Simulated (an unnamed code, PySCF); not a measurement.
Isomers of CH4BN. Gas-phase values, no solvent. One relaxed conformer stands for each flexible species; it need not be the lowest. Strings in code marks are SMILES.

Quantity: vertical ionisation energy (energy after one electron is removed minus that of the parent at the parent's geometry), in eV.

Level 1: frozen-core MP2/cc-pVTZ // PBE0-D3(BJ)/def2-TZVP (unnamed code)
Level 2: PBE/6-31G* // PBE0-D3(BJ)/def2-TZVP (PySCF)
Level 3: minus the HOMO energy of ωB97X-D3(BJ)/def2-TZVP // PBE0-D3(BJ)/def2-TZVP (PySCF)
Level 4: HF/6-31G* // PBE0-D3(BJ)/def2-TZVP (PySCF)

| species | level 2 | level 3 | level 4 |
|---|---|---|---|
| `[H]/B=C/N` | 7.33 | 7.65 | 6.52 |
| `B=NC` | 10.02 | 10.23 | 8.78 |
| `C=BN` | 8.07 | 8.37 | 6.72 |
| `CB=N` | 10.33 | 10.54 | 8.82 |

Question: What does level 1 give for each, and how far do the other levels lie from it on average?

Answer: 
- `[H]/B=C/N`: 7.75
- `B=NC`: 10.69
- `C=BN`: 8.37
- `CB=N`: 10.87
Mean absolute difference from level 1, which has limits of its own, over these rows (drawn at random from the members that have all these levels): level 2 0.48 eV, level 3 0.223 eV, level 4 1.71 eV.
